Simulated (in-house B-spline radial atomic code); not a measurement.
## Ac³⁺: [He] 2s2 (2p1/2)1 (2p3/2)4 3s2 3p6 3d10 4s2 4p6 (4d3/2)4 (4d5/2)5 4f14 5s2 5p6 5d10 6s2 6p6 7s2 (with a hole in an inner shell)

Level of theory: Dirac-Kohn-Sham PBE, spherical fractional occupations, Fermi nucleus of rms radius 5.66974 fm; calculated with an all-electron radial atomic-structure program (B-spline basis).

Effective charges: Z_r = [3n² - l(l+1)]/(2<r>) from the radius, Z_e = n√(-2ε) from the energy, and Slater's rules. Values are occupation-weighted means over j. An effective charge above Z reflects the relativistic contraction of the inner shells.

| shell | electrons | ε (eV) | <r> (bohr) | Z_r | Z_e | Slater |
| --- | --- | --- | --- | --- | --- | --- |
| 1s | 2 | -107370 | 0.01433 | 104.70 | 88.83 | 88.70 |
| 2s | 2 | -20059 | 0.0592 | 101.36 | 76.79 | 85.20 |
| 2p | 5 | -16767 | 0.05584 | 89.54 | 70.21 | 85.20 |
| 3s | 2 | -5085 | 0.1534 | 88.00 | 58.00 | 78.60 |
| 3p | 6 | -4266.1 | 0.1557 | 80.28 | 53.12 | 78.60 |
| 3d | 10 | -3403.9 | 0.1422 | 73.83 | 47.45 | 68.85 |
| 4s | 2 | -1319 | 0.3334 | 71.99 | 39.38 | 62.25 |
| 4p | 6 | -1043.9 | 0.3546 | 64.87 | 35.04 | 62.25 |
| 4d | 9 | -722.05 | 0.3684 | 57.00 | 29.14 | 51.20 |
| 4f | 14 | -384.93 | 0.3662 | 49.16 | 21.28 | 40.45 |
| 5s | 2 | -320.26 | 0.6953 | 53.93 | 24.26 | 33.20 |
| 5p | 6 | -233.09 | 0.7722 | 47.27 | 20.70 | 33.20 |
| 5d | 10 | -128.89 | 0.9048 | 38.13 | 15.39 | 19.85 |
| 6s | 2 | -75.921 | 1.488 | 36.30 | 14.17 | 13.25 |
| 6p | 6 | -52.712 | 1.749 | 30.30 | 11.81 | 13.25 |
| 7s | 2 | -24.666 | 3.178 | 23.13 | 9.43 | 5.85 |

The least bound orbital is 7s1/2 at -24.67 eV, and it is also the most diffuse (<r> = 3.178 bohr). The part-filled 2p shell lies below the filled 7s shell in orbital energy.

For the 1s electron the small component carries 11.8 % of the norm, the zero-frequency Breit interaction raises the level by 428.7 eV, self-energy by 306.9 eV, and vacuum polarisation lowers it by 73 eV.

The calculation behind this took 1.5 s (wall time) on one thread (processor not recorded).
